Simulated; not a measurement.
`C[SiH](F)BS` + CH₃NH₂ → `CN[SiH](C)F` + `BS` at 500 K and 1 bar (cleavage of the Si–B bond).

Calculated with an electronic-structure code (gas phase, PBE0-D4/def2-TZVP geometries, no zero-point term in ΔE). CCSD(T)/CBS is the MP2 limit (def2-TZVPP, def2-QZVPP) plus CCSD(T) − MP2 in def2-TZVPP, frozen cores. This one scheme is used for every species. Each species was taken in one conformer, which may not be the lowest.

| species | CCSD(T)/CBS energy (Eh) | H − E (kJ/mol) | S (J/(mol·K)) |
| --- | --- | --- | --- |
| `C[SiH](F)BS` | -853.19639 | 238.5 | 443.2 |
| CH₃NH₂ | -95.75281 | 191.8 | 270.3 |
| `CN[SiH](C)F` | -524.60225 | 322.9 | 429.2 |
| `BS` | -424.38198 | 102.0 | 273.9 |

H − E and S are ideal-gas, rigid-rotor, harmonic terms from PBE0-D4/def2-TZVP, for one conformer and one mirror image of each species. 1 Eh = 2625.50 kJ/mol, R = 8.31446 J/(mol·K).

Q: By hand: ΔE, ΔH, ΔS and ΔG.

A: ΔE = (-524.60225) + (-424.38198) − (-853.19639) − (-95.75281) = -0.03503 Eh = -92.0 kJ/mol. Δ(H − E) = 322.9 + 102.0 − 238.5 − 191.8 = -5.4, so ΔH = -97.4 kJ/mol. ΔS = 429.2 + 273.9 − 443.2 − 270.3 = -10.4 J/(mol·K). ΔG = -97.4 − 500 × (-10.4)/1000 = -92.2 kJ/mol.

Q: By hand: the equilibrium constant, and the temperature at which ΔG would vanish if ΔH and ΔS stayed fixed.

A: log₁₀ K = −ΔG/(RT ln 10) = 9.6. ΔG = 0 at ΔH/ΔS = 9365 K, far beyond where these terms or the molecules hold.

The number of gas molecules stays the same, so ΔS is small and ΔH decides. A doubt of 5 kJ/mol in ΔE shifts log₁₀ K by 0.5 here. Other conformers and mirror images would add mixing entropy, several J/(mol·K) or more a flexible species. Modes under 60 cm⁻¹, often nearly free rotors, make the harmonic entropy too high. These are equilibria of isolated gas molecules and say nothing of rates. Largest T1 diagnostic: 0.015 (customary marks: 0.02 for closed shells, 0.045 for open ones).

Wall-clock times of runs on species here (5 to 13 atoms): PBE0-D4/def2-TZVPP single point (4 runs), 0.55 to 3.6 s each; PBE0-D4/def2-TZVP relaxation (4 runs), 4.1 to 33 s each; MP2/def2-QZVPP single point (3 runs), 4.9 to 46 s each; PBE0-D4/def2-TZVP vibrational analysis (4 runs), 8 s to 3.5 min each. They ran on 2 to 4 threads of various AMD EPYC, Arm Neoverse and Intel Xeon processors (where recorded). Some hosts were shared with other jobs. The program was a development build.
